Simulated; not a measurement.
Born–Oppenheimer molecular dynamics of C$_{2}$H$_{8}$ClNSi$_{2}$ (14 atoms, charge 0, multiplicity 1). It starts from a relaxed structure.

These are results of RKS PBE/STO-3G, not measurements.

```yaml
ensemble: NVT, Nosé–Hoover chain
time_step: 0.25 fs
steps_asked: 300
set_temperature: 700 K
thermostat: time constant 300 fs, chain length 3
seed: 519981
```

Frames 2.5 fs apart, positions in Å, forces in eV/Å.

Velocities at 30.0 fs (Å/ps):

```
Cl 0.73 2.57 -0.57
Si -3.79 -3.07 -1.62
C -1.88 -2.02 7.60
C 1.20 3.96 -7.14
Si 2.78 0.59 2.69
N 0.62 -1.09 -0.99
H -14.55 -1.65 -15.64
H -29.72 -12.48 8.88
H 22.57 38.54 -3.65
H -15.19 24.39 29.85
H 11.86 -14.56 1.30
H 8.12 -25.69 0.11
H 0.09 -15.00 -4.60
H 18.76 -22.73 -17.96
```

```xyz
14
Properties=species:S:1:pos:R:3:forces:R:3 time_fs=30.0 energy_less_start_eV=0.521 T=366
Cl -0.569 3.245 -0.245 -0.01 -0.39 -0.17
Si -0.680 1.245 0.581 -1.74 0.35 1.00
C -1.280 -0.221 -0.505 0.10 1.08 -0.95
C -0.135 -1.255 -0.750 0.63 -0.78 -0.16
Si 1.460 -0.729 0.112 0.26 1.46 1.51
N 0.829 0.686 1.110 2.52 -1.25 0.26
H -1.783 1.436 1.597 1.02 0.05 -0.41
H -1.567 0.167 -1.523 -0.20 -0.23 0.76
H -2.192 -0.629 -0.025 0.21 -0.20 -0.12
H 0.077 -1.278 -1.831 -0.03 -0.11 -0.17
H -0.354 -2.315 -0.472 -0.42 0.55 0.06
H 2.549 -0.358 -0.835 -0.48 -0.10 0.34
H 2.033 -1.640 1.120 -0.14 -0.07 -0.44
H 1.522 1.074 1.864 -1.72 -0.35 -1.52
14
Properties=species:S:1:pos:R:3:forces:R:3 time_fs=32.5 energy_less_start_eV=0.641 T=289
Cl -0.567 3.251 -0.247 -0.01 -0.59 -0.08
Si -0.691 1.238 0.578 -0.60 0.59 0.58
C -1.283 -0.222 -0.490 1.87 1.69 -1.86
C -0.132 -1.248 -0.764 -0.01 -1.05 2.72
Si 1.467 -0.726 0.121 -0.32 0.90 1.17
N 0.835 0.680 1.107 0.50 -2.13 -1.75
H -1.791 1.434 1.549 0.62 0.10 0.11
H -1.643 0.132 -1.480 0.13 0.11 0.18
H -2.157 -0.556 -0.019 -1.80 -1.54 1.34
H 0.045 -1.222 -1.796 0.48 -0.27 -2.56
H -0.336 -2.325 -0.472 -0.35 1.08 -0.30
H 2.556 -0.423 -0.825 -0.24 0.16 0.15
H 2.028 -1.678 1.096 -0.20 0.03 -0.31
H 1.526 1.017 1.788 -0.07 0.92 0.61
14
Properties=species:S:1:pos:R:3:forces:R:3 time_fs=35.0 energy_less_start_eV=0.556 T=344
Cl -0.565 3.256 -0.249 0.00 -0.75 -0.01
Si -0.704 1.232 0.576 0.97 0.70 -0.19
C -1.278 -0.216 -0.483 -0.78 0.12 0.26
C -0.127 -1.245 -0.769 0.61 0.79 -0.67
Si 1.474 -0.721 0.131 -0.95 0.29 0.66
N 0.844 0.665 1.097 -0.90 -2.08 -2.42
H -1.764 1.438 1.510 -0.27 0.25 0.98
H -1.714 0.102 -1.429 0.08 0.43 -0.72
H -2.200 -0.562 0.050 0.80 -0.70 0.08
H 0.037 -1.183 -1.878 0.08 -0.51 0.69
H -0.340 -2.280 -0.487 -0.57 -0.37 -0.07
H 2.550 -0.478 -0.807 0.21 0.43 -0.20
H 2.012 -1.716 1.054 -0.12 -0.08 0.05
H 1.524 1.012 1.744 0.84 1.48 1.57
14
Properties=species:S:1:pos:R:3:forces:R:3 time_fs=37.5 energy_less_start_eV=0.612 T=309
Cl -0.564 3.260 -0.250 0.00 -0.87 0.04
Si -0.714 1.228 0.574 1.42 0.97 -0.20
C -1.277 -0.209 -0.475 -2.41 -0.81 0.55
C -0.120 -1.238 -0.775 0.62 1.61 -2.10
Si 1.478 -0.716 0.143 -0.88 -0.51 -0.15
N 0.850 0.643 1.078 0.99 0.35 0.67
H -1.749 1.456 1.524 -0.34 0.21 1.03
H -1.778 0.096 -1.413 0.34 0.21 -0.18
H -2.206 -0.611 0.127 2.07 0.05 -0.90
H 0.035 -1.174 -1.933 -0.04 -0.52 2.09
H -0.376 -2.253 -0.506 -0.49 -0.92 0.06
H 2.555 -0.508 -0.799 0.28 0.53 -0.23
H 1.989 -1.758 1.014 -0.04 -0.13 0.31
H 1.553 1.082 1.773 -1.52 -0.18 -0.99
14
Properties=species:S:1:pos:R:3:forces:R:3 time_fs=40.0 energy_less_start_eV=0.368 T=466
Cl -0.562 3.262 -0.252 0.00 -0.97 0.07
Si -0.722 1.225 0.571 0.95 1.22 0.72
C -1.286 -0.206 -0.465 -1.14 -0.57 -0.88
C -0.110 -1.225 -0.791 -0.53 -0.03 0.60
Si 1.481 -0.712 0.155 -0.21 -1.46 -1.02
N 0.859 0.621 1.061 0.15 1.79 1.37
H -1.750 1.486 1.596 0.50 -0.07 0.11
H -1.822 0.102 -1.406 0.53 -0.10 0.51
H -2.102 -0.662 0.158 0.57 -0.19 -0.32
H 0.034 -1.194 -1.880 0.27 -0.16 -0.20
H -0.438 -2.269 -0.524 0.28 0.70 -0.20
H 2.574 -0.508 -0.803 -0.07 0.45 0.14
H 1.963 -1.807 0.991 -0.06 0.10 0.27
H 1.505 1.147 1.756 -1.24 -0.70 -1.17
14
Properties=species:S:1:pos:R:3:forces:R:3 time_fs=42.5 energy_less_start_eV=0.533 T=361
Cl -0.560 3.263 -0.253 -0.01 -1.04 0.09
Si -0.727 1.225 0.570 0.74 1.09 1.34
C -1.301 -0.205 -0.460 1.49 0.11 -1.75
C -0.103 -1.211 -0.803 -1.15 -0.34 2.70
Si 1.483 -0.711 0.165 0.24 -2.10 -1.49
N 0.868 0.606 1.049 -2.68 1.03 -0.50
H -1.722 1.511 1.675 0.94 -0.28 -0.59
H -1.838 0.103 -1.375 -0.04 -0.13 0.07
H -1.968 -0.728 0.175 -1.56 -0.94 0.95
H 0.048 -1.223 -1.843 0.54 0.16 -2.41
H -0.485 -2.251 -0.552 0.67 0.94 -0.04
H 2.589 -0.481 -0.799 -0.32 0.29 0.42
H 1.933 -1.849 0.984 -0.07 0.38 0.12
H 1.396 1.183 1.683 1.21 0.84 1.11
14
Properties=species:S:1:pos:R:3:forces:R:3 time_fs=45.0 energy_less_start_eV=0.531 T=362
Cl -0.558 3.262 -0.255 -0.04 -1.02 0.08
Si -0.731 1.228 0.572 0.98 0.70 1.07
C -1.309 -0.204 -0.461 1.04 -1.34 0.59
C -0.100 -1.198 -0.805 0.05 0.99 -1.11
Si 1.486 -0.714 0.172 0.19 -2.15 -1.55
N 0.866 0.597 1.036 -2.61 2.20 0.45
H -1.642 1.522 1.723 0.58 -0.22 -0.49
H -1.858 0.097 -1.343 -0.73 -0.06 -0.67
H -1.908 -0.836 0.233 -0.64 0.62 -0.45
H 0.090 -1.243 -1.916 -0.03 0.43 0.74
H -0.496 -2.187 -0.581 0.25 -0.74 0.42
H 2.587 -0.437 -0.772 -0.15 0.13 0.31
H 1.900 -1.870 0.984 0.04 0.39 0.10
H 1.343 1.255 1.659 1.08 0.08 0.53
14
Properties=species:S:1:pos:R:3:forces:R:3 time_fs=47.5 energy_less_start_eV=0.705 T=250
Cl -0.556 3.259 -0.256 -0.09 -0.93 0.05
Si -0.732 1.232 0.576 1.52 0.25 0.11
C -1.313 -0.210 -0.461 -0.27 -1.79 0.96
C -0.098 -1.181 -0.812 0.68 0.97 -2.50
Si 1.489 -0.722 0.175 -0.36 -1.50 -1.30
N 0.854 0.597 1.025 -1.13 3.88 2.17
H -1.530 1.520 1.746 -0.30 0.03 0.31
H -1.914 0.084 -1.341 -0.17 -0.35 0.11
H -1.890 -0.911 0.267 0.00 1.73 -1.32
H 0.130 -1.239 -1.958 -0.43 0.53 1.96
H -0.491 -2.161 -0.587 0.18 -1.15 0.37
H 2.578 -0.385 -0.728 0.28 0.01 -0.03
H 1.870 -1.869 0.991 0.21 0.13 0.21
H 1.350 1.327 1.663 -0.12 -1.81 -1.10
14
Properties=species:S:1:pos:R:3:forces:R:3 time_fs=50.0 energy_less_start_eV=0.456 T=411
Cl -0.555 3.254 -0.257 -0.14 -0.80 0.00
Si -0.731 1.237 0.580 1.47 0.01 -0.45
C -1.318 -0.224 -0.456 -0.33 -0.28 -0.58
C -0.093 -1.159 -0.829 -0.15 -0.98 0.32
Si 1.491 -0.732 0.175 -0.99 -0.29 -0.86
N 0.837 0.612 1.022 -0.79 1.91 0.93
H -1.435 1.520 1.784 -0.81 0.20 0.69
H -1.979 0.053 -1.334 0.65 -0.40 0.75
H -1.878 -0.893 0.233 -0.59 0.66 -0.15
H 0.148 -1.204 -1.900 -0.17 0.38 -0.34
H -0.471 -2.192 -0.575 0.72 0.56 -0.23
H 2.584 -0.333 -0.684 0.45 -0.14 -0.17
H 1.851 -1.861 1.010 0.30 -0.09 0.27
H 1.360 1.306 1.614 0.38 -0.73 -0.18
14
Properties=species:S:1:pos:R:3:forces:R:3 time_fs=52.5 energy_less_start_eV=0.514 T=375
Cl -0.554 3.249 -0.258 -0.18 -0.65 -0.07
Si -0.726 1.241 0.584 0.43 0.22 0.27
C -1.323 -0.240 -0.454 0.98 1.18 -1.07
C -0.088 -1.142 -0.844 -0.53 -1.47 2.75
Si 1.491 -0.744 0.174 -1.08 0.82 -0.46
N 0.816 0.635 1.023 -0.69 -1.13 -0.93
H -1.383 1.530 1.857 -0.55 0.06 -0.21
H -2.010 0.000 -1.291 0.47 0.13 -0.18
H -1.903 -0.840 0.195 -1.30 -1.00 1.49
H 0.157 -1.147 -1.865 0.19 0.23 -2.47
H -0.412 -2.197 -0.574 0.49 0.84 -0.53
H 2.615 -0.290 -0.649 0.11 -0.37 0.03
H 1.850 -1.856 1.044 0.21 0.01 0.09
H 1.397 1.248 1.560 1.42 1.15 1.30
14
Properties=species:S:1:pos:R:3:forces:R:3 time_fs=55.0 energy_less_start_eV=0.503 T=382
Cl -0.553 3.242 -0.260 -0.21 -0.45 -0.15
Si -0.721 1.246 0.588 -0.80 0.62 0.93
C -1.325 -0.251 -0.456 0.07 -0.02 1.59
C -0.085 -1.132 -0.849 0.74 0.03 -0.73
Si 1.489 -0.754 0.172 -0.76 1.51 -0.07
N 0.793 0.655 1.022 2.77 -0.73 0.51
H -1.364 1.543 1.917 -0.26 -0.10 -1.08
H -2.016 -0.045 -1.260 -0.10 0.61 -1.28
H -1.990 -0.831 0.227 0.49 -0.03 0.16
H 0.171 -1.075 -1.944 -0.49 0.00 0.72
H -0.327 -2.162 -0.602 -0.34 -0.84 -0.33
H 2.652 -0.268 -0.612 -0.26 -0.55 0.19
H 1.860 -1.850 1.083 0.03 0.22 -0.20
H 1.497 1.238 1.563 -0.86 -0.28 -0.26
14
Properties=species:S:1:pos:R:3:forces:R:3 time_fs=57.5 energy_less_start_eV=0.747 T=225
Cl -0.552 3.234 -0.261 -0.22 -0.27 -0.23
Si -0.717 1.253 0.594 -1.34 0.64 0.70
C -1.327 -0.261 -0.452 -1.57 -0.28 1.81
C -0.079 -1.122 -0.856 0.93 0.23 -2.01
Si 1.485 -0.760 0.169 -0.70 1.92 0.41
N 0.782 0.671 1.022 4.48 -1.12 0.88
H -1.363 1.551 1.918 -0.32 -0.08 -1.03
H -2.020 -0.058 -1.293 0.55 0.40 -0.27
H -2.053 -0.827 0.271 1.61 0.55 -0.96
H 0.160 -1.005 -1.994 -0.58 -0.25 2.00
H -0.259 -2.170 -0.651 -0.65 -0.99 -0.35
H 2.675 -0.278 -0.566 -0.26 -0.48 0.04
H 1.873 -1.832 1.110 -0.12 0.22 -0.31
H 1.555 1.218 1.558 -1.83 -0.52 -0.69
```

Of the whole run (75 fs, mean temperature of the second half 368 K): The conserved energy stayed within 0.13 meV per atom of its start (net change 0.085 meV per atom), so the integration is sound. The mean temperature of the second half is 47 % below the set value. A run of 0.075 ps of so small a system gives no equilibrium averages. Limits of this set-up: minimal basis.

The run took 11 min on 1 thread of Arm Neoverse V2, on a shared host, peak memory 0.089 GiB.
